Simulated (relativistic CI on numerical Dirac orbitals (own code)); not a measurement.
**Forbidden lines of Hs XV**

Method of calculation: Dirac-Coulomb-Breit CI, KLI orbitals optimised for each configuration, model QED (radiative potential, 1s self-energy scaled to tabulated hydrogen-like ionisation energies), unscaled Slater integrals (own radial code, finite nucleus).

Configurations in the expansion (outside the closed core [Xe] 4f14 5d10): 5f8 6s2 6p6, 5f10 6s2 6p4, 5f9 6s2 6p5, 5f10 6p6, 5f9 6s 6p6, 5f10 6s 6p5, 5f7 6s2 6p6 6d, 5f8 6s 6p6 7s, 5f6 6s2 6p6 7s2, 5f8 6p6 7s2. Levels of other configurations are missing.

```tsv
λ vac (nm)	Lower	Upper	Type	A (s⁻¹)	gf	Branching (%)
180.77	5f10 6s2 6p4 7K_10 [1]	5f10 6s2 6p4 3M_10 [34]	M1	1.58e+03	1.62e-05	98.8
248.58	5f10 6s2 6p4 7K_10 [1]	5f10 6s2 6p4 7K_9 [14]	M1	2.16e+03	3.80e-05	98.8
258.65	5f10 6s2 6p4 5H_7 [4]	5f10 6s2 6p4 3H_6 [33]	M1	7.89e+02	1.03e-05	94.7
278.21	5f10 6s2 6p4 5K_9 [2]	5f10 6s2 6p4 7I_8 [24]	M1	8.67e+02	1.71e-05	91.7
293.91	5f10 6s2 6p4 5I_8 [3]	5f10 6s2 6p4 5I_7 [25]	M1	1.19e+03	2.31e-05	93.3
296.54	5f10 6s2 6p4 5H_7 [4]	5f10 6s2 6p4 3H_6 [27]	M1	6.30e+02	1.08e-05	96.4
300.56	5f10 6s2 6p4 5I_8 [3]	5f10 6s2 6p4 7I_8 [24]	M1	6.16e+01	1.42e-06	6.5
306.39	5f10 6s2 6p4 5H_7 [4]	5f10 6s2 6p4 5I_7 [25]	M1	7.75e+01	1.64e-06	6.1
335.28	5f10 6s2 6p4 5K_9 [2]	5f10 6s2 6p4 5I_8 [18]	M1	3.73e+02	1.07e-05	93.4
342.53	5f10 6s2 6p4 3H_6 [5]	5f10 6s2 6p4 3H_6 [33]	M1	3.62e+01	8.28e-07	4.3
342.66	5f10 6s2 6p4 3H_6 [5]	5f10 6s2 6p4 3G_5 [32]	M1	1.44e+02	2.78e-06	73.7
352.57	5f10 6s2 6p4 3D_3 [7]	5f10 6s2 6p4 5D_4 [36]	M1	6.73e+01	1.13e-06	41.5
358.22	5f10 6s2 6p4 3F_4 [9]	5f10 6s2 6p4 3D_3 [37]	M1	1.05e+02	1.42e-06	85.0
359.45	5f10 6s2 6p4 3F_4 [9]	5f10 6s2 6p4 5D_4 [36]	M1	7.62e+01	1.33e-06	47.0
383.07	5f10 6s2 6p4 3H_6 [5]	5f10 6s2 6p4 3G_5 [29]	M1	1.79e+01	4.34e-07	32.6
388.08	5f10 6s2 6p4 5H_7 [4]	5f10 6s2 6p4 5I_8 [18]	M1	1.45e+01	5.57e-07	3.6
410.27	5f10 6s2 6p4 5I_8 [3]	5f10 6s2 6p4 5H_7 [13]	M1	5.00e+01	1.89e-06	81.8
440.72	5f10 6s2 6p4 3D_3 [7]	5f10 6s2 6p4 3F_4 [31]	M1	1.94e+01	5.07e-07	39.2
504.54	5f10 6s2 6p4 5H_7 [8]	5f10 6s2 6p4 3H_6 [27]	M1	1.52e+01	7.53e-07	2.3
798.19	5f10 6s2 6p4 7K_10 [1]	5f10 6s2 6p4 5K_9 [2]	M1	9.35e+00	1.70e-06	100.0
```

Terms are leading LS components. Brackets give the number of a level in order of energy, since labels repeat. The list gives strong lines, with weight on those to low levels, among the lowest 400 of 9553 levels, so that lines to higher ones, which can be the strongest, are missing. Levels whose partners in the same complex of configurations lie outside the list can be far off, and so can their lines. Rates are taken at the computed energies, electric ones in the length gauge.

At this charge energies of transitions that change n are usually good to better than 1 %, and those within a shell (Δn = 0) to a few per cent. Terms inside the open d or f shell come out 10 to 20 % too wide with unscaled integrals. Levels and lines within the n = 5 or 6 shells can be off by up to 10 % or somewhat more, and those that change n by about 2 %, since core polarisation is missing. The computed lowest level isn't the tabulated ground level, which NIST ASD gives as 5f8 7F6.

LS names give the leading component of a level, which can be under half, so a name can repeat, a term be missing and a line seem to break the LS rules.

Time and hardware: the calculation behind this took 14 s of wall time on one thread (processor not recorded).
